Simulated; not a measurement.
Relaxation of a periodic cell of 21 atoms, B$_{9}$H$_{2}$N$_{10}$ (surface hBN monolayer, adsorbate NH2), to a largest force component of 0.03 eV/Å in at most 60 steps.

Theory: DFT PBE-D3(BJ), scalar-relativistic, plane waves, PAW. Settings: cutoff 420 eV, k mesh 2x2x1, fermi-dirac smearing 0.05 eV, spin collinear.

```xyz
21
Lattice="7.5300 0.0000 0.0000 -3.7650 6.5212 0.0000 0.0000 0.0000 13.0000" Properties=species:S:1:pos:R:3:forces:R:3
B 0.000 0.000 1.000 0.49 0.90 0.47
N 1.255 0.725 1.000 0.58 0.21 -0.12
B -1.255 2.174 1.000 0.20 -0.66 -0.55
N 0.000 2.898 1.000 0.25 0.02 0.21
B -2.510 4.347 1.000 0.72 -0.39 0.07
N -1.255 5.072 1.000 -0.34 0.11 0.10
B 2.510 0.000 1.000 -0.15 0.06 -0.01
N 3.765 0.725 1.000 0.10 0.02 0.03
B 1.255 2.174 1.000 -0.38 -0.10 -0.04
N 2.510 2.898 1.000 0.21 0.43 0.10
B 0.000 4.347 1.000 0.51 0.06 -0.30
N 1.255 5.072 1.000 -1.86 -1.29 -1.66
B 5.020 0.000 1.000 -0.23 0.24 -0.22
N 6.275 0.725 1.000 -2.06 5.57 -6.68
B 3.765 2.174 1.000 0.22 -0.05 -0.01
N 5.020 2.898 1.000 -0.50 0.27 0.29
B 2.510 4.347 1.000 -1.19 -1.21 -1.36
N 3.765 5.072 1.000 2.25 -3.73 -5.69
N 2.897 5.956 2.190 0.27 0.01 12.21
H 2.891 5.156 2.790 1.13 -1.08 1.59
H 2.904 6.756 2.790 -0.21 0.61 1.57
```

Q: Where does it end, and by what steps?

A: The run converged. The force dipped under the threshold on the way, but the program's further checks kept it going. Limits of this set-up: coarse k mesh, slab without dipole correction, a typed lattice constant that wasn't relaxed here. After 16 steps the energy has fallen by 7.065 eV; H20 moved furthest, 1.97 Å. The start is strongly strained (largest force component 12 eV/Å).

```json
{"step": "0", "energy less start (eV)": "0.0000", "largest force component (eV/Å)": "12.213", "accepted": "yes"}
{"step": "1", "energy less start (eV)": "-3.5755", "largest force component (eV/Å)": "6.225", "accepted": "yes"}
{"step": "2", "energy less start (eV)": "-5.3386", "largest force component (eV/Å)": "1.586", "accepted": "yes"}
{"step": "3", "energy less start (eV)": "-6.0400", "largest force component (eV/Å)": "1.128", "accepted": "yes"}
{"step": "4", "energy less start (eV)": "-6.4104", "largest force component (eV/Å)": "0.805", "accepted": "yes"}
{"step": "5", "energy less start (eV)": "-6.6627", "largest force component (eV/Å)": "0.681", "accepted": "yes"}
{"step": "6", "energy less start (eV)": "-6.8399", "largest force component (eV/Å)": "0.444", "accepted": "yes"}
{"step": "7", "energy less start (eV)": "-6.9416", "largest force component (eV/Å)": "0.222", "accepted": "yes"}
{"step": "8", "energy less start (eV)": "-6.9704", "largest force component (eV/Å)": "0.294", "accepted": "yes"}
{"step": "9", "energy less start (eV)": "-6.9822", "largest force component (eV/Å)": "0.167", "accepted": "yes"}
{"step": "10", "energy less start (eV)": "-6.9950", "largest force component (eV/Å)": "0.532", "accepted": "yes"}
{"step": "11", "energy less start (eV)": "-7.0119", "largest force component (eV/Å)": "0.806", "accepted": "yes"}
{"step": "12", "energy less start (eV)": "-7.0330", "largest force component (eV/Å)": "0.678", "accepted": "yes"}
{"step": "13", "energy less start (eV)": "-7.0583", "largest force component (eV/Å)": "0.265", "accepted": "yes"}
{"step": "14", "energy less start (eV)": "-7.0643", "largest force component (eV/Å)": "0.097", "accepted": "yes"}
{"step": "15", "energy less start (eV)": "-7.0654", "largest force component (eV/Å)": "0.016", "accepted": "yes"}
{"step": "16", "energy less start (eV)": "-7.0654", "largest force component (eV/Å)": "0.016", "accepted": "yes"}
```

```xyz
21
Lattice="7.5300 0.0000 0.0000 -3.7650 6.5212 0.0000 0.0000 0.0000 13.0000" Properties=species:S:1:pos:R:3
B -0.202 -0.126 1.318
N 1.080 0.614 0.933
B -1.455 2.040 0.873
N -0.191 2.778 0.908
B -2.717 4.227 0.875
N -1.447 4.952 0.908
B 2.335 -0.124 0.873
N 3.575 0.603 0.802
B 1.068 2.070 0.873
N 2.318 2.780 0.804
B -0.188 4.229 0.900
N 1.063 4.952 0.908
B 4.839 -0.114 0.878
N 6.068 0.613 0.949
B 3.575 2.054 0.794
N 4.826 2.777 0.799
B 2.329 4.233 0.880
N 3.573 4.934 0.954
N 3.797 6.534 2.909
H 4.580 6.020 3.319
H 3.751 7.472 3.314
```

Whether the end is a true minimum wasn't checked by a vibrational analysis.

Time of the run: 110 s on 2 threads of Intel(R) Xeon(R) 6975P-C (Granite Rapids), on a shared host, peak memory 1.1 GiB.
